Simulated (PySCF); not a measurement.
HClPb, singlet, at a GFN2-xTB geometry (such geometries of metal compounds can be far from the true shape) (core potentials on Pb).

Here is a job for PySCF.
```python
from pyscf import gto, scf, dft, solvent

mol = gto.M(
    atom='''
Pb   -0.222259   -0.214417    0.286149
H    -1.367877   -0.940035   -0.969066
Cl    1.152535    1.089541   -1.323246
''',
    basis='def2-svpd',
    ecp={'Pb': 'def2-svpd'},
    charge=0,
    spin=0,
    verbose=4,
)

mf = dft.RKS(mol)
mf.xc = 'pbe'
mf.kernel()
```

Predict the Mulliken (on the basis functions themselves) charges in atom order from PBE/def2-SVPD (PySCF).

Pb1 0.65, H2 -0.06, Cl3 -0.60

Predict the HOMO energy from PBE/def2-SVPD.

-6.08 eV

What total energy does PBE/def2-SVPD give?

-653.403521 Ha
